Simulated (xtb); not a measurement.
xtb input:

```bash
xtb mol.xyz --gfn 2 --ohess tight --chrg -1 --uhf 0
```
mol.xyz:
```
7

C      0.82874703    -0.30292447     0.02992230
N     -0.29564367     0.61008295     0.20570420
C     -1.51011867     0.17971927    -0.11066647
H      1.49465998     0.26548225    -0.60879737
H      1.29159039    -0.42725474     0.95299697
H      0.53966158    -1.23870416    -0.43510781
H     -2.28014803     0.83466257     0.04800378
```

Question: Predict the final energy.

Answer: -9.28656 Eh (GFN2-xTB).

It need not be the lowest isomer of its formula. Whether it binds its extra electron was not tested at this geometry.
